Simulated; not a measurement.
Results of a calculation; reference values are marked as such.
Species: neutral bohrium. Configuration: [Rn] 5f14 6d5 7s2. Level of theory: scalar-relativistic Kohn-Sham, LDA (Slater exchange, Perdew-Wang correlation), spin-polarised, spherical densities, point nucleus; open shells are filled with parallel spins first (spin-orbit coupling, left out, can overturn this in heavy ions) (a radial shooting solver on a logarithmic mesh with Libxc functionals).

Normalised radial functions P(r) = r R(r), r in bohr:

r,7s up,7s down
0.001206,0.0450,0.0418
0.001416,0.0481,0.0446
0.001661,0.0510,0.0474
0.001949,0.0538,0.0499
0.002269,0.0560,0.0520
0.002663,0.0578,0.0536
0.003125,0.0588,0.0546
0.003638,0.0587,0.0545
0.00427,0.0573,0.0531
0.005011,0.0540,0.0502
0.00588,0.0487,0.0452
0.006845,0.0414,0.0384
0.008033,0.0310,0.0287
0.009427,0.0177,0.0164
0.01106,0.0016,0.0015
0.01288,-0.0157,-0.0146
0.01511,-0.0352,-0.0327
0.01774,-0.0544,-0.0505
0.02081,-0.0709,-0.0658
0.02423,-0.0814,-0.0756
0.02843,-0.0839,-0.0778
0.03337,-0.0745,-0.0691
0.03884,-0.0528,-0.0490
0.04558,-0.0171,-0.0159
0.05349,0.0279,0.0259
0.06277,0.0735,0.0682
0.07308,0.1064,0.0987
0.08576,0.1167,0.1083
0.1006,0.0922,0.0856
0.1181,0.0321,0.0298
0.1375,-0.0456,-0.0423
0.1613,-0.1222,-0.1134
0.1893,-0.1593,-0.1479
0.2204,-0.1338,-0.1241
0.2587,-0.0412,-0.0381
0.3035,0.0873,0.0811
0.3562,0.1935,0.1797
0.4147,0.2198,0.2039
0.4866,0.1416,0.1311
0.5711,-0.0225,-0.0215
0.6702,-0.2047,-0.1905
0.7802,-0.3204,-0.2972
0.9156,-0.3264,-0.3015
1.074,-0.2028,-0.1849
1.261,0.0166,0.0201
1.468,0.2580,0.2444
1.723,0.4850,0.4550
2.021,0.6370,0.5987
2.353,0.6922,0.6579
2.762,0.6610,0.6433
3.241,0.5620,0.5676
3.803,0.4283,0.4550
4.427,0.2985,0.3370
5.195,0.1819,0.2218
6.097,0.0974,0.1300
7.155,0.0452,0.0670
8.329,0.0188,0.0312
9.775,0.0062,0.0119

7s up: eigenvalue -8.216 eV, 6 radial nodes at r = 0.0112, 0.0486, 0.126, 0.273, 0.560, 1.25 bohr, <r> = 2.81 bohr, 90 % of the charge inside 4.12 bohr. 7s down: eigenvalue -6.336 eV, 6 radial nodes at r = 0.0112, 0.0486, 0.126, 0.273, 0.560, 1.24 bohr, <r> = 2.98 bohr, 90 % of the charge inside 4.43 bohr.

The calculation behind this took 0.52 s of wall time on one thread (processor not recorded).
